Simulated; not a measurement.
Ir VIII, configuration [Xe] 4f14 5d1.75 6p0.25 (fractional occupations, a model configuration). All-electron calculation, Dirac Kohn-Sham, PW91, spin-unpolarised, spherical densities, finite nucleus; open shells fill j = l - 1/2 first; Fermi nuclear charge, rms radius 5.4032 fm. Program: a radial shooting solver on a logarithmic mesh with Libxc functionals.

Unscreened Slater integrals over Kohn-Sham orbitals (cm^-1). Large and small components are both included. Empty in this configuration: 5d5/2.

integral,value
"F0(6p1/2,6p1/2)",90083
"F0(6p1/2,5d3/2)",105810
"G1(6p1/2,5d3/2)",17433
"F0(6p1/2,5p3/2)",109390
"G2(6p1/2,5p3/2)",9788.1
"F0(6p1/2,4f7/2)",118990
"G4(6p1/2,4f7/2)",4866.2
"F0(6p1/2,5d5/2)",105360
"G3(6p1/2,5d5/2)",16434
"F0(5d3/2,5d3/2)",149310
"F2(5d3/2,5d3/2)",80134
"F0(5d3/2,5p3/2)",161670
"F2(5d3/2,5p3/2)",84894
"G1(5d3/2,5p3/2)",105640
"G3(5d3/2,5p3/2)",66400
"F0(5d3/2,4f7/2)",187910
"F2(5d3/2,4f7/2)",50243
"G3(5d3/2,4f7/2)",16817
"G5(5d3/2,4f7/2)",13465
"F0(5d3/2,5d5/2)",147780
"F2(5d3/2,5d5/2)",79306
"G2(5d3/2,5d5/2)",79213
"G4(5d3/2,5d5/2)",53674
"F0(5p3/2,5p3/2)",178700
"F2(5p3/2,5p3/2)",97223
"F0(5p3/2,4f7/2)",218610
"F2(5p3/2,4f7/2)",69240
"G2(5p3/2,4f7/2)",26814
"G4(5p3/2,4f7/2)",22715
"F0(5p3/2,5d5/2)",159600
"F2(5p3/2,5d5/2)",83180
"G1(5p3/2,5d5/2)",102340
"G3(5p3/2,5d5/2)",64347
"F0(4f7/2,4f7/2)",376450
"F2(4f7/2,4f7/2)",185760
"F4(4f7/2,4f7/2)",118000
"F6(4f7/2,4f7/2)",85320
"F0(4f7/2,5d5/2)",184550
"F2(4f7/2,5d5/2)",48342
"F4(4f7/2,5d5/2)",23508
"G1(4f7/2,5d5/2)",16711
"G3(4f7/2,5d5/2)",15913
"G5(4f7/2,5d5/2)",12785
"F0(5d5/2,5d5/2)",146300
"F2(5d5/2,5d5/2)",78587
"F4(5d5/2,5d5/2)",53256

The run behind this took 0.21 s on one thread (processor not recorded).
